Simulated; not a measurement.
`C[N]([GeH3])[SiH2][SiH3]`. The species carries charge 0 and has multiplicity 1.

```xyz
16

C    -1.0216    0.5539   -1.9188
N    -0.2856    0.3364   -0.6798
Ge    0.1903    1.8567    0.2395
Si   -0.2717   -1.2616   -0.0348
Si    1.1483   -1.4868    1.8145
H    -0.5747    1.3652   -2.5037
H    -2.0773    0.8037   -1.7507
H    -0.9910   -0.3442   -2.5445
H     1.1061    1.4411    1.3988
H    -1.0545    2.5902    0.7827
H     0.9203    2.7825   -0.7510
H    -1.6315   -1.7338    0.3795
H     0.1681   -2.2023   -1.1085
H     0.6374   -0.7544    3.0047
H     1.2108   -2.9361    2.1533
H     2.5266   -1.0103    1.5190
```

(1) What are the harmonic wavenumbers in cm⁻¹ at PBE0-D4/def2-TZVP (finite differences of forces, unscaled)? (Best estimate.)

(2) Is this a minimum?

(3) Give the ideal-gas thermochemistry at 298.15 K and 1 bar (rigid rotor, harmonic oscillator; point group C1, symmetry number 1).

(4) And at 400, 500, 600, 800 and 1000 K?

## Answers

(1) The calculation gave: 42, 77, 98, 135, 160, 178, 218, 243, 360, 401, 493, 524, 605, 612, 625, 722, 794, 853, 862, 885, 893, 932, 939, 942, 969, 1127, 1141, 1210, 1458, 1486, 1502, 2122, 2143, 2152, 2173, 2178, 2209, 2219, 2224, 3000, 3059, 3085.

(2) Yes, all 42 modes are real.

(3) Zero-point energy 287.4 kJ/mol; H(298) − E = 317.1 kJ/mol; entropy 423.0 J/(mol·K), of which translation 172.6, rotation 122.5, vibration 127.9; G(298) − E = 191.0 kJ/mol. Modes under 100 cm⁻¹ are hindered rotations or soft bends, so the harmonic entropy is rough.

(4) 
```json
{"T (K)": "400", "H − E (kJ/mol)": "335.0", "S (J/mol/K)": "474.5", "G − E (kJ/mol)": "145.2"}
{"T (K)": "500", "H − E (kJ/mol)": "355.7", "S (J/mol/K)": "520.4", "G − E (kJ/mol)": "95.5"}
{"T (K)": "600", "H − E (kJ/mol)": "378.8", "S (J/mol/K)": "562.5", "G − E (kJ/mol)": "41.3"}
{"T (K)": "800", "H − E (kJ/mol)": "430.9", "S (J/mol/K)": "637.3", "G − E (kJ/mol)": "-78.9"}
{"T (K)": "1000", "H − E (kJ/mol)": "489.0", "S (J/mol/K)": "702.0", "G − E (kJ/mol)": "-213.0"}
```

Wall-clock times of runs on this molecule (16 atoms): PBE0-D4/def2-TZVP relaxation, 88 s; PBE0-D4/def2-TZVP vibrational analysis, 7.7 min. They ran on 4 threads of Arm Neoverse V1. The hosts were shared, and the program was a development build.
